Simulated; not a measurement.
The same substitution along the group F, Cl, Br, I.

Gas-phase electronic energies from the program, PBE0-D4/def2-TZVP geometries. CCSD(T)/CBS is the MP2 limit (def2-TZVPP, def2-QZVPP) plus CCSD(T) − MP2 in def2-TZVPP, frozen cores. DFT in def2-TZVPP. Elements past krypton have def2 core potentials. For Br, I, Sc outer-core shells are correlated without core-valence functions, which leaves a few kJ/mol of doubt a bond. Scalar relativity is left out up to krypton. One conformer a species, not always the lowest.

```
                                                      reaction  CCSD(T)/CBS(def2) (kJ/mol)
  `CCCF` + `[OH][Sc]([OH])[OH]` → `C[O][Sc]([OH])[OH]` + `CCF`                          51
`CCCCl` + `[OH][Sc]([OH])[OH]` → `C[O][Sc]([OH])[OH]` + `CCCl`                           ?
`CCCBr` + `[OH][Sc]([OH])[OH]` → `C[O][Sc]([OH])[OH]` + `CCBr`                          52
  `CCCI` + `[OH][Sc]([OH])[OH]` → `C[O][Sc]([OH])[OH]` + `CCI`                          53
```

(1) Fill in the missing values. (An estimate is asked.)

Largest T1 diagnostic: 0.016, for `[OH][Sc]([OH])[OH]`.

Results:

(1) Computed: `CCCCl` + `[OH][Sc]([OH])[OH]` → `C[O][Sc]([OH])[OH]` + `CCCl`: +51.7 kJ/mol.

Wall times of runs on species here (7 to 11 atoms): PBE0-D4/def2-TZVPP single point (10 runs), 1.5 to 4.2 s each; PBE0-D4/def2-TZVP vibrational analysis (9 runs), 30 s to 3.3 min each. They ran on 2 to 4 threads of various Arm Neoverse and Intel Xeon processors (where recorded). Some hosts were shared, and the program was a development build.
